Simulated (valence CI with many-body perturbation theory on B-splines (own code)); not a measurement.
Energy levels of Fl LXXIV

Level of theory: configuration interaction combined with many-body perturbation theory (CI+MBPT): five valence electrons over a frozen Dirac-Fock core [Kr], a basis of 7 s, 7 p, 8 d, 6 f, 4 g, 1 h functions for each j, with the one-electron correlation potential Σ1 (screened to all orders), the two-electron term Σ2, the three-electron term Σ3, Breit, model QED; selected single and double excitations, second order for the rest, scaled by the run's own slope (own B-spline code, finite nucleus).

No measured spectrum was set against this ion. As an estimate, large intervals hold to a few tenths of a per cent, small ones and those within an open d or f shell to about a per cent. The list stops below the first excitations out of the core. Only levels of the ground parity were solved; by the run's estimate the other parity begins above the list, which can be wrong where configurations are misplaced. The start configuration was taken from a lighter ion of the sequence.

Levels 1 to 10 of 10, with energies above the lowest level, (4d3/2^4 4d5/2) J=5/2. "Leading %" is the weight of the configuration and term that name the level; weights of strongly mixed levels are sums over their largest components and can fall short, so below about 35 % the name and the second component can differ from the true leading terms, or belong to a minority configuration. In the jj column 3d3/2^4 stands for four electrons in 3d with j = 3/2. Lifetimes count E1, E2, E3, M1 and M2 decay at the calculated energies, and are blank where another channel may lead or the interval is too uncertain; long ones can be off by a factor of two.

```
No.  Configuration  Term     J  E (cm⁻¹)  Leading %               Leading jj  Lifetime
  1            4d5    2D   5/2         0         29    4d3/2^4 4d5/2 (100 %)          
  2            4d5    6S   5/2   1303800         27   4d3/2^3 4d5/2^2 (99 %)   16.4 ns
  3            4d5    4G   7/2   1366600         28  4d3/2^3 4d5/2^2 (100 %)   38.8 ns
  4            4d5    2H  11/2   1377800         48  4d3/2^3 4d5/2^2 (100 %)          
  5            4d5    4D   3/2   1378800         36  4d3/2^3 4d5/2^2 (100 %)   19.5 ns
  6            4d5    2G   9/2   1410000         39  4d3/2^3 4d5/2^2 (100 %)   15.4 μs
  7            4d5    2D   5/2   1434300         44   4d3/2^3 4d5/2^2 (99 %)   1.53 μs
  8            4d5    2F   7/2   1455800         39  4d3/2^3 4d5/2^2 (100 %)    978 ns
  9            4d5    2S   1/2   1466600         38   4d3/2^3 4d5/2^2 (99 %)   5.11 μs
 10            4d5    2D   3/2   1570900         68   4d3/2^3 4d5/2^2 (99 %)    398 ns
```

The ionisation energy to 4d4 3P_0 of the next ion comes out as 5606 eV. All 10 levels together are meant to be complete up to 2112000 cm⁻¹.

Run time: the run behind this needed 73 s on one thread of Arm Neoverse V1. The host was shared with other jobs, which can slow a run.
